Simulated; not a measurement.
Species: Pa LXXIX. Configuration: [Ne] 3s2 3p1.

Calculated with a radial shooting solver on a logarithmic mesh with Libxc functionals: scalar-relativistic Kohn-Sham, r2SCAN, spin-polarised, spherical densities, finite nucleus; open shells are filled with parallel spins first (spin-orbit coupling, left out, can overturn this in heavy ions); meta-GGA in the generalised Kohn-Sham scheme; Fermi nuclear charge, rms radius 5.6995 fm.

Energy parts (eV):
total: -514191.76
kinetic: 632323.29
electron-nucleus: -1177412.98
Hartree: 36270.18
exchange-correlation: -5372.25

Orbitals (lengths in bohr, moments of r in powers of bohr):
orbital  occ.  eigenvalue (eV)  <1/r>       <r^4>
1s up       1        -120567.7  120.3   2.072e-07
1s down     1        -120559.5  120.3   2.071e-07
2s up       1        -28272.23  28.70  0.00002697
2s down     1        -28268.50  28.70  0.00002694
2p up       3        -24812.59  24.11  0.00002374
2p down     3        -24805.70  24.11  0.00002371
3s up       1        -11489.81  11.43   0.0007327
3s down     1        -11461.95  11.43   0.0007341
3p up       1        -10485.05  10.14   0.0007914
3p down     0        -10458.16  10.14   0.0007928

The highest occupied level is 3p up at -10485.0 eV. The density falls to 0.001 e/bohr^3 at r = 0.43 bohr. The spin density at the nucleus is -77.6 e/bohr^3 (1s -256.6, 2s 104.5, 3s 74.5).

Cost: the run behind this needed 0.1 s of wall time on one thread (processor not recorded).
